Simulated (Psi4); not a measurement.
ClK, singlet, at a GFN2-xTB geometry (such geometries of metal compounds can be far from the true shape).

Input for Psi4:
```
memory 2 GB

molecule mol {
0 1
  K    -0.000000   -0.000000   -1.217850
  Cl    0.000000    0.000000    1.361126
}

set basis 6-31g
set reference rks

energy('b3lyp')
print_variables()
```

Question: What does this run give for the number of basis functions, dipole moment, nuclear repulsion energy, total energy?

Answer: 
- number of basis functions = 30
- dipole moment = 10.95 D
- nuclear repulsion energy = 66.2760 Eh
- total energy = -1060.1511 Eh
